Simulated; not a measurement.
Problem. Coherent X-ray form factor from a spherical all-electron density. All-electron calculation, non-relativistic Kohn-Sham, LB94 model potential, spin-polarised, spherical densities, point nucleus. Program: a radial shooting solver on a logarithmic mesh with Libxc functionals.

sin(theta)/lambda (1/angstrom)  f0 (electrons)
0.05                                    51.914
0.1                                     51.659
0.15                                    51.237
0.2                                     50.656
0.25                                    49.923
0.3                                     49.049
0.4                                     46.927
0.5                                     44.403
0.6                                     41.604
0.8                                     35.679
1                                       30.031
1.25                                    24.191
1.5                                     19.984
2                                       15.223

The species is in the configuration that NIST lists as its ground one. Which atom or ion scatters so?

Solution. The polonium ion Po32+, [Kr] 4d10 4f6. Extrapolating in s^2 from the first two rows gives f0(0) = 52.0, near the electron count 52; among species with that count, the fall with angle is slower the higher Z, and the table is that of Z = 84.

The calculation behind this needed 0.12 s of wall time on one thread (processor not recorded).
